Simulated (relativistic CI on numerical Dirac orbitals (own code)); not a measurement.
**Hs4+ (6d4) in a crystal field**

Calculated by Dirac-Coulomb-Breit CI, orbitals from a KLI potential per configuration, a model potential for QED, valence Slater integrals scaled by 0.8, one configuration in a parametric crystal field (own radial code).

Field parameters in Wybourne normalisation: D4h B²₀ = −7Ds, B⁴₀ = 21(Dq − Dt), B⁴₄ = 21√(5/14) Dq. The field is a parameter set, without covalency.

S is read from ⟨S²⟩ = S(S + 1).

Levels (cm⁻¹, degeneracy): 0 (1), 9019 (2), 13814 (1), 13944 (1), 14823 (1), 16314 (1), 16860 (2), 22547 (1), 22587 (1), 23356 (1), 24063 (2), 24571 (1).

Q: Which field gives this pattern?
A. D4h, 10Dq = 25800, Ds = 2590, Dt = 820 cm⁻¹
B. D4h, 10Dq = 25800, Ds = -270, Dt = 820 cm⁻¹
C. D4h, 10Dq = 25800, Ds = -1500, Dt = 820 cm⁻¹
D. D4h, 10Dq = 25800, Ds = -1090, Dt = 820 cm⁻¹

A: C. D4h, 10Dq = 25800, Ds = -1500, Dt = 820 cm⁻¹, ground level with S = 1.14.
